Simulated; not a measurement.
Two isomers of CH6ClNSi2: A = `[SiH3][C@@H]1N[Si@H]1Cl`, B = `C=N[SiH]([SiH3])Cl`.

Calculated with an electronic-structure code (gas phase, PBE0-D4/def2-TZVP geometries, no zero-point term in ΔE). CCSD(T)/CBS is the MP2 limit (def2-TZVPP, def2-QZVPP) plus CCSD(T) − MP2 in def2-TZVPP, frozen cores. Functionals use def2-TZVPP. B3LYP here is the variant with VWN-RPA as its local correlation; programs differ in this. Each species was taken in one conformer, which may not be the lowest.

**Question.** Which is lower in electronic energy at CCSD(T)/CBS, and by how much? (An estimate is asked.)

**Answer.** The program gave: B, by 58.1 kJ/mol.

**Question.** Give E(B) − E(A) in kJ/mol with r2SCAN-D4, MP2/def2-TZVPP, B3LYP-D4, B2PLYP, ωB97M-V, PBE0-D4, HF/def2-TZVPP. (Best estimate.)

**Answer.** The program gave: r2SCAN-D4 -55.3, MP2/def2-TZVPP -46.9, B3LYP-D4 -72.3, B2PLYP -65.0, ωB97M-V -51.2, PBE0-D4 -54.7, HF/def2-TZVPP -88.9. None reverses the order clearly.

Largest T1 diagnostic: 0.013.

In def2-TZVPP, CCSD(T) changes the Hartree–Fock value by +27.0 kJ/mol (the triples alone add +1.3 kJ/mol) and MP2 changes it by +42.0 kJ/mol. From PBE to PBE0 (25 % exact exchange), in def2-TZVPP and without D4, E(B) − E(A) moves by +5.2 kJ/mol.

Wall-clock times of runs on species here (11 atoms): PBE0-D4/def2-TZVPP single point (2 runs), 3.7 to 3.9 s each; B97M-V/def2-TZVPP single point, 7.5 s; MP2/def2-QZVPP single point (2 runs), 25 to 26 s each; PBE0-D4/def2-TZVP vibrational analysis, 2.9 min. They ran on 4 threads of Arm Neoverse V1 (where recorded). Some hosts were shared with other jobs. The program was a development build.
